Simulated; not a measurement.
Isolated molecules relaxed with PBE0-D4/def2-TZVP; ΔE leaves out vibrations. CCSD(T)/CBS adds triple-zeta CCSD(T) − MP2 to the extrapolated MP2 energy (def2 sets, frozen cores). This one scheme is used for every species. DFT in def2-TZVPP. Each species was taken in one conformer, which may not be the lowest.

Reaction (cleavage of the Si–P bond): `O[SiH2][SiH2]P` + `C=N` → `C=N[SiH2][SiH2]O` + PH₃

| level | ΔE (kJ/mol) |
| --- | --- |
| PBE0 | -1.7 |
| SCS-MP2/def2-TZVPP | -14.7 |

Task: What does CCSD(T)/CBS give? (Estimate.)

Result: Computed: -7.5 kJ/mol. The listed levels differ from it by 5.8, -7.2 kJ/mol.

Largest T1 diagnostic among the species: 0.013.

In def2-TZVPP, CCSD(T) changes the Hartree–Fock value by +9.7 kJ/mol (the triples alone add +0.8 kJ/mol) and MP2 changes it by +6.4 kJ/mol.

CCSD(T)/CBS has its own doubt, a few kJ/mol and more with outer-core shells, so smaller differences from it don't rank the levels.

Wall-clock times of runs on species here: CCSD(T)/def2-TZVPP single point (4 runs), 1 s to 3.3 min each. They ran on 2 to 4 threads of AMD EPYC 9R45 or Arm Neoverse V1 (where recorded). Some shared hosts; development build.
